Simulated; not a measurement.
Reactions of C3H5ClSi (`C#C[SiH](C)Cl`).

Computed with an electronic-structure code on PBE0-D4/def2-TZVP structures; ΔE is electronic, products minus reactants. CCSD(T)/CBS adds triple-zeta CCSD(T) − MP2 to the extrapolated MP2 energy (def2 sets, frozen cores). This one scheme is used for every species. DFT in def2-TZVPP. Elements past krypton have def2 core potentials. For Te outer-core shells are correlated without core-valence functions, which leaves a few kJ/mol of doubt a bond. Each species was taken in one conformer, which may not be the lowest. Close contacts that the SMILES don't draw, and that count in the energies: Al···Cl 2.52 Å in `C[SiH](Cl)[SiH2][AlH2]`.

```json
{"reaction": "`C#C[SiH](C)Cl` + H₂Te → `C#C[TeH]` + `C[SiH2]Cl`", "CCSD(T)/CBS(def2) (kJ/mol)": "65"}
{"reaction": "`C#C[SiH](C)Cl` + H–F → `C[SiH](F)Cl` + acetylene", "CCSD(T)/CBS(def2) (kJ/mol)": "?"}
{"reaction": "`C#C[SiH](C)Cl` + `N=C=O` → `C[SiH](Cl)N=C=O` + acetylene", "CCSD(T)/CBS(def2) (kJ/mol)": "-60"}
{"reaction": "`C#C[SiH](C)Cl` + `[AlH2][SiH2]C[SiH3]` → `C[SiH](Cl)[SiH2][AlH2]` + `C#CC[SiH3]`", "CCSD(T)/CBS(def2) (kJ/mol)": "40"}
{"reaction": "`C#C[SiH](C)Cl` + `C=N` → `C=N[SiH](C)Cl` + acetylene", "CCSD(T)/CBS(def2) (kJ/mol)": "?"}
{"reaction": "`C#C[SiH](C)Cl` + `C[SiH2]SS` → `C#CSS[SiH2]C` + `C[SiH2]Cl`", "CCSD(T)/CBS(def2) (kJ/mol)": "76"}
```

Problem. Fill in the missing values. (Best estimate.)

Solution. The program gave: `C#C[SiH](C)Cl` + H–F → `C[SiH](F)Cl` + acetylene: -103.7 kJ/mol; `C#C[SiH](C)Cl` + `C=N` → `C=N[SiH](C)Cl` + acetylene: -14.3 kJ/mol.

Largest T1 diagnostic: 0.018, for `N=C=O`.

Wall-clock times of runs on species here (2 to 13 atoms): PBE0-D4/def2-TZVPP single point (16 runs), 0.15 to 6 s each on 2 to 4 threads, plus one NVIDIA H100 GPU for one of the runs; PBE0-D4/def2-TZVP vibrational analysis (12 runs), 1.2 s to 3.6 min each on 2 to 4 threads. They ran on various AMD EPYC, Arm Neoverse and Intel Xeon processors (where recorded). Some hosts and some GPUs were shared with other jobs. The program was a development build.
